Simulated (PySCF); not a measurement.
Isomers of C6H9FO2, from PySCF 2.14.0, PBE0-D3(BJ)/def2-SVP geometry optimisation, gas phase. One conformer each, no zero-point energy, no frequencies.

Question: Which is lower in electronic energy at this level?
A. `[CH3:1][C@@H:2]1[O:3][CH2:4][CH2:5][C:6](=[O:7])[C@H:8]1[F:9]` with C1–C2–O3–C4 174°, C2–O3–C4–C5 63°, O3–C4–C5–C6 -54°, C4–C5–C6–O7 -128°: A = 2101, B = 1781, C = 1034 MHz, dipole 2.98 D
B. `[CH3:1][O:2][C@@H:3]1[CH:4]=[CH:5][O:6][CH2:7][C@H:8]1[F:9]` with C1–O2–C3–C4 -166°, O2–C3–C4–C5 -136°, C4–C5–O6–C7 -12°, C5–O6–C7–C8 43°, O6–C7–C8–F9 178°: A = 2724, B = 1381, C = 963.5 MHz, dipole 0.60 D

Answer: A. That is `C[C@@H]1OCCC(=O)[C@H]1F`, 23.4 kcal/mol below the other.

```
                 SMILES                                                  mapped SMILES      E (Eh)  relative (kcal/mol)  relative (kJ/mol)  dipole (D)
C[C@@H]1OCCC(=O)[C@H]1F  [CH3:1][C@@H:2]1[O:3][CH2:4][CH2:5][C:6](=[O:7])[C@H:8]1[F:9]  -483.45907                  0.0                0.0        2.98
  CO[C@@H]1C=COC[C@H]1F    [CH3:1][O:2][C@@H:3]1[CH:4]=[CH:5][O:6][CH2:7][C@H:8]1[F:9]  -483.42176                 23.4               98.0        0.60
```

As drawn, the lower has a C=O bond, which the higher lacks; the higher has a C=C bond outside aromatic rings, which the lower lacks.

Of two timed runs behind this (PBE0-D3(BJ)/def2-SVP geometry optimisation; inputs of 18 atoms), the shorter needed 3.3 min of wall time and the longer 5.3 min, on one thread of Arm Neoverse N1 or Intel Xeon at 2.5 GHz. The hosts were shared with other jobs.
